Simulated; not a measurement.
Species: Rf VI. Configuration: [Hg] 5f14 6p(1/2: 2, 3/2: 3) (not the ground configuration).

Method: Dirac Kohn-Sham, relativistic LDA (MacDonald-Vosko exchange, VWN5 correlation), spin-unpolarised, spherical densities, finite nucleus; Fermi nuclear charge, rms radius 5.95 fm (estimated from 0.836 A^(1/3) + 0.57 fm); computed with a radial shooting solver on a logarithmic mesh with Libxc functionals.

Energy parts (hartree):
| part | energy |
|---|---|
| total | -38580.0452 |
| kinetic | 50877.9464 |
| electron-nucleus | -102903.0381 |
| Hartree | 13920.3549 |
| exchange-correlation | -475.3085 |

Orbitals (lengths in bohr, moments of r in powers of bohr; r(90%) holds 90 % of the orbital's charge):
orbital  occ.  eigenvalue (hartree)      <r>  r(90%)       <r^4>   <1/r>
1s1/2       2             -5726.772  0.01131  0.0213   1.010e-07   154.7
2s1/2       2             -1125.833  0.04652  0.0745  0.00001276   40.39
2p1/2       2             -1092.564  0.03686  0.0636   6.950e-06   40.51
2p3/2       4             -833.0760  0.04880  0.0795  0.00001667   26.22
3s1/2       2             -296.6475   0.1220   0.181   0.0004531   14.45
3p1/2       2             -280.9502   0.1135   0.173   0.0003729   14.39
3p3/2       4             -219.1797   0.1348   0.202   0.0007021   10.58
3d3/2       4             -194.6868   0.1153   0.179   0.0004287   10.49
3d5/2       6             -183.1204   0.1213   0.187   0.0005084   9.829
4s1/2       2             -82.27035   0.2623   0.376    0.008682   6.196
4p1/2       2             -74.82588   0.2585   0.375    0.008525   6.098
4p3/2       4             -57.73981   0.2986   0.431     0.01485   4.787
4d3/2       4             -46.06188   0.2909   0.430     0.01449   4.623
4d5/2       6             -43.08433   0.3021   0.445     0.01671   4.389
4f5/2       6             -27.61181   0.2828   0.433     0.01473   4.165
4f7/2       8             -26.76167   0.2881   0.440     0.01575   4.077
5s1/2       2             -21.01994   0.5273   0.743      0.1352   2.841
5p1/2       2             -17.84711   0.5403   0.768      0.1528   2.732
5p3/2       4             -13.23679   0.6235   0.886      0.2710   2.221
5d3/2       4              -8.60569   0.6736   0.976      0.3963   2.007
5d5/2       6              -7.92800   0.7012    1.02      0.4664   1.909
5f5/2       6              -2.70901   0.9091    1.41       1.765   1.446
5f7/2       8              -2.59635   0.9338    1.46       1.981   1.406
6s1/2       2              -4.79831    1.137    1.61       2.935   1.199
6p1/2       2              -3.79132    1.238    1.77       4.243   1.086
6p3/2       3              -2.99225    1.463    2.09       8.195  0.8834

The highest occupied level is 5f7/2 at -70.650 eV. The density falls to 0.001 e/bohr^3 at r = 2.94 bohr. The electron density at the nucleus is 1.683e+07 e/bohr^3.

Timing: the calculation behind this took 0.4 s of wall time on one thread (processor not recorded).
